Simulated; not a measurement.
Cost and result for the atomization energy of CH6BGeNS (11 atoms, 10 bonds).

```json
{"atom": "B1", "x (Å)": "1.009", "y (Å)": "0.541", "z (Å)": "0.563"}
{"atom": "C2", "x (Å)": "0.832", "y (Å)": "0.870", "z (Å)": "-0.895"}
{"atom": "N3", "x (Å)": "0.659", "y (Å)": "1.109", "z (Å)": "-2.019"}
{"atom": "Ge4", "x (Å)": "-0.289", "y (Å)": "-1.088", "z (Å)": "0.759"}
{"atom": "S5", "x (Å)": "-2.273", "y (Å)": "-0.706", "z (Å)": "-0.235"}
{"atom": "H6", "x (Å)": "2.134", "y (Å)": "0.178", "z (Å)": "0.795"}
{"atom": "H7", "x (Å)": "0.590", "y (Å)": "1.450", "z (Å)": "1.234"}
{"atom": "H8", "x (Å)": "0.218", "y (Å)": "1.006", "z (Å)": "-2.909"}
{"atom": "H9", "x (Å)": "-0.543", "y (Å)": "-1.427", "z (Å)": "2.242"}
{"atom": "H10", "x (Å)": "0.171", "y (Å)": "-2.371", "z (Å)": "0.035"}
{"atom": "H11", "x (Å)": "-2.509", "y (Å)": "0.437", "z (Å)": "0.429"}
```

The species carries charge 0 and has multiplicity 1. Correlated methods include outer-core shells of Ge, which these sets cover unevenly. Scalar relativity is left out up to krypton. The bonds changed during the relaxation, so this is another structure than the one it started from. Geometry: relaxed with PBE0-D4/def2-TZVP. It is one conformer, not always the lowest. Program: an electronic-structure code. All runs use 4 threads of an Arm Neoverse V2 on a shared host. Times are those of one run each, without the atoms' runs, and a repeat can differ threefold. Electronic energies, without spin–orbit coupling; frozen cores. CCSD(T)/CBS adds CCSD(T) − MP2 in def2-TZVPP to the MP2 limit, and its time is that of the two runs behind it. T1 = 0.013. With those shells the extrapolation isn't a true limit. HSE06 is the plane-wave form, built on full-range PBE exchange.

CCSD(T)/CBS is a level of theory with its own doubt, some kJ/mol a heavy atom from the limit and from the frozen cores, so smaller differences don't rank the functionals.

```csv
level,functions,wall time,atomization (kJ/mol),difference from CCSD(T)/CBS,per bond
BLYP-D4/def2-TZVPP,267,2.6 s,3730.9,29.8,3.0
PBE-D4/def2-TZVPP (with forces),267,2.9 s,3814.7,113.6,11.4
PBE0-D4/def2-TZVPP,267,4 s,3731.6,30.5,3.0
BHLYP-D4/def2-TZVPP,267,4.3 s,3601.0,-100.1,-10.0
HSE06-D4/def2-TZVPP,267,4.4 s,3734.1,33.0,3.3
CAM-B3LYP-D4/def2-TZVPP,267,4.8 s,3723.7,22.6,2.3
r2SCANh-D4/def2-TZVPP,267,7 s,3714.0,12.9,1.3
B2PLYP/def2-TZVPP,267,7 s,3672.8,-28.3,-2.8
ωB97X-V/def2-TZVPP,267,9.5 s,3730.2,29.1,2.9
CCSD(T)/def2-SVP,122,10 s,3470.2,-230.9,-23.1
MP2/def2-QZVPP,510,30 s,3713.6,12.5,1.3
CCSD(T)/def2-TZVPP,267,4.7 min,3607.3,-93.8,-9.4
CCSD(T)/CBS(def2),–,5.2 min,3701.1,0.0,0.0
```

From r2SCAN to r2SCAN0 (25 % exact exchange), in def2-TZVPP and without D4, the atomization energy moves by −74.0 kJ/mol: exact exchange takes away binding that semilocal exchange gives to molecules. At CCSD(T), def2-SVP lies −230.9 kJ/mol from the extrapolated value and def2-TZVPP −93.8 kJ/mol: correlation converges slowly with the basis, and small sets miss more of it in the bonded molecule than in its fragments. In def2-TZVPP, CCSD(T) changes the Hartree–Fock value by +1011.1 kJ/mol (the triples alone add +71.9 kJ/mol) and MP2 changes it by +1063.0 kJ/mol; breaking electron pairs costs correlation energy, which Hartree–Fock lacks.

For some Ge, Se and Sn compounds the MP2-based and the directly extrapolated limit differ by 10 to 25 kJ/mol.
